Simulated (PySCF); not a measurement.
**How the method moves the HOMO and LUMO of `[PH3+][B@H-](Br)CCl`**

Compound: CH₆BBrClP.
Numbering: `[PH3+:1][B@H-:2]([Br:3])[CH2:4][Cl:5]` (hydrogens: H6, H7, H8 on P1; H9 on B2; H10, H11 on C4)

Structure used (PBE0-D3(BJ)/def2-SVP), in Å, numbered top down from 1:
```
atom  x, y, z in Å
P1     1.3999    0.1412    0.3391
B2    -0.2892    0.4482   -0.6312
Br3   -0.6831    2.3882   -0.2142
C4    -1.4087   -0.5286   -0.0309
Cl5   -0.7822   -2.2264    0.0284
H6     2.3853    1.1114    0.0527
H7     2.1092   -1.0674    0.1490
H8     1.3237    0.2210    1.7492
H9     0.0045    0.2835   -1.7983
H10   -2.3092   -0.5408   -0.6607
H11   -1.7138   -0.2745    0.9942
```

Basis pcSseg-1 throughout (PySCF), one geometry. One conformer (not necessarily the lowest) at the PBE0-D3(BJ)/def2-SVP geometry, without solvent, vibrations or thermal averaging. The calculation is non-relativistic, for bromine too.

Problem. How do the orbital energies, the gap and the dipole change with the method?

Solution. 
| method | kind | HOMO (eV) | LUMO (eV) | gap (eV) | μ (D) | SCF cycles |
| --- | --- | --- | --- | --- | --- | --- |
| BLYP | GGA | -5.98 | -0.84 | 5.14 | 3.79 | 12 |
| B97-D | GGA | -6.16 | -0.91 | 5.25 | 3.88 | 12 |
| PBE | GGA | -6.17 | -1.00 | 5.17 | 3.84 | 13 |
| OPBE | GGA | -6.22 | -0.99 | 5.23 | 3.94 | 12 |
| KT3 | GGA | -6.28 | -1.06 | 5.21 | 3.84 | 12 |
| KT2 | GGA | -6.29 | -1.05 | 5.23 | 3.81 | 12 |
| LDA | LDA | -6.29 | -1.14 | 5.15 | 3.88 | 13 |
| BP86 | GGA | -6.29 | -1.07 | 5.23 | 3.85 | 12 |
| B3LYP | global hybrid | -7.17 | -0.30 | 6.87 | 3.96 | 11 |
| B97-2 | global hybrid | -7.20 | -0.16 | 7.04 | 4.03 | 11 |
| PBE0 | global hybrid | -7.46 | -0.12 | 7.34 | 4.04 | 11 |
| mPW1PW91 | global hybrid | -7.49 | -0.13 | 7.35 | 4.04 | 11 |
| BHandHLYP | global hybrid | -8.55 | 0.90 | 9.45 | 4.12 | 11 |
| CAM-B3LYP | range-separated hybrid | -8.72 | 1.01 | 9.73 | 4.11 | 11 |
| wB97X-D | range-separated hybrid | -9.32 | 1.66 | 10.97 | 4.12 | 11 |
| LC-wPBE | range-separated hybrid | -10.14 | 2.10 | 12.24 | 4.28 | 12 |
| HF | Hartree–Fock | -10.36 | 3.17 | 13.53 | 4.28 | 10 |

The HOMO spans 4.38 eV, from BLYP down to HF, and the gap runs from 5.14 eV (BLYP) to 13.53 eV (HF). Over the methods BLYP (0 %), B97-D (0 %), PBE (0 %), OPBE (0 %), KT3 (0 %), KT2 (0 %), LDA (0 %), BP86 (0 %), B3LYP (20 %), B97-2 (21 %), PBE0 (25 %), mPW1PW91 (25 %), BHandHLYP (50 %), HF (100 %), a straight line through the gap against the share of exact exchange rises by 0.84 eV for each 10 % (correlation coefficient 1.000). The dipole ranges from 3.79 D (BLYP) to 4.28 D (LC-wPBE). This basis has no diffuse functions.

Timing: 16 timed runs behind this (inputs of 11 atoms) needed 14 to 25 s of wall time each (median 18 s), on one thread of Arm Neoverse V2. Of these: HF/pcSseg-1 NMR shielding, 14 s; LDA/pcSseg-1 NMR shielding, 16 s; B97-2/pcSseg-1 NMR shielding, 18 s; KT2/pcSseg-1 NMR shielding, 18 s; wB97X-D/pcSseg-1 NMR shielding, 21 s; LC-wPBE/pcSseg-1 NMR shielding, 25 s. This isn't a like-for-like benchmark. The hosts were shared with other jobs, which can slow a run.
